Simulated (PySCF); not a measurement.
`InChI=1S/C3H8OSiTe/c4-5(6)3-1-2-3/h3-6H,1-2H2/t5-/m1/s1`: coupling constants with relativity

Cartesian coordinates in Å; atom numbers follow the order of the lines, from 1:
```xyz
14

O     0.937    1.841    1.727
Si    1.153    0.439    0.852
Te    2.213    1.153   -1.322
C    -0.453   -0.452    0.562
C    -0.773   -1.269   -0.665
C    -1.466    0.032   -0.453
H     0.243    2.425    1.403
H     2.092   -0.374    1.668
H     1.993   -0.336   -2.034
H    -0.878   -0.839    1.497
H    -1.338   -2.192   -0.517
H    -0.028   -1.326   -1.464
H    -2.519    0.022   -0.160
H    -1.181    0.867   -1.102
```

Method: indirect couplings at PBE0/pcJ-1 (dyall-v2z on Te, pcJ-1 with s functions decontracted on Si), isolated molecule, finite nuclei, PBE0-D3(BJ)/def2-SVP geometry; PySCF integrals, density fitting.

Non-relativistic values:
```json
{"coupling": "1J(125Te,29Si)", "atoms": "Te3 – Si2", "J (Hz)": "-255.8"}
{"coupling": "1J(125Te,1H)", "atoms": "Te3 – H9", "J (Hz)": "22.5"}
{"coupling": "2J(125Te,17O)", "atoms": "Te3 – O1", "J (Hz)": "4.1"}
{"coupling": "2J(125Te,13C)", "atoms": "Te3 – C4", "J (Hz)": "3.7"}
{"coupling": "2J(125Te,1H)", "atoms": "Te3 – H8", "J (Hz)": "-37.9"}
{"coupling": "3J(125Te,13C)", "atoms": "Te3 – C5", "J (Hz)": "7.5"}
{"coupling": "3J(125Te,13C)", "atoms": "Te3 – C6", "J (Hz)": "-4.4"}
{"coupling": "3J(125Te,1H)", "atoms": "Te3 – H7", "J (Hz)": "5.4"}
{"coupling": "3J(125Te,1H)", "atoms": "Te3 – H10", "J (Hz)": "-1.7"}
{"coupling": "4J(125Te,1H)", "atoms": "Te3 – H11", "J (Hz)": "-0.7"}
{"coupling": "4J(125Te,1H)", "atoms": "Te3 – H12", "J (Hz)": "-2.5"}
{"coupling": "4J(125Te,1H)", "atoms": "Te3 – H13", "J (Hz)": "0.6"}
{"coupling": "4J(125Te,1H)", "atoms": "Te3 – H14", "J (Hz)": "1.1"}
```

What do two-component X2C with spin–orbit coupling give?

## Answers


```tsv
coupling	atoms	with spin–orbit (Hz)
1J(125Te,29Si)	Te3 – Si2	-396.5
1J(125Te,1H)	Te3 – H9	271.8
2J(125Te,17O)	Te3 – O1	1.1
2J(125Te,13C)	Te3 – C4	15.1
2J(125Te,1H)	Te3 – H8	-25.9
3J(125Te,13C)	Te3 – C5	10.4
3J(125Te,13C)	Te3 – C6	-2.4
3J(125Te,1H)	Te3 – H7	6.0
3J(125Te,1H)	Te3 – H10	3.3
4J(125Te,1H)	Te3 – H11	-1.0
4J(125Te,1H)	Te3 – H12	-3.3
4J(125Te,1H)	Te3 – H13	0.8
4J(125Te,1H)	Te3 – H14	1.0
```

The largest listed coupling, 1J(125Te,29Si), ends at 1.55 times its non-relativistic value. Couplings to Si carry a basis uncertainty of about 7 % in this double-zeta set.

Of two timed runs behind this (inputs of 14 atoms), the shorter needed 5.1 min of wall time and the longer 7.3 min, on one thread of Arm Neoverse V1. The hosts were shared with other jobs.
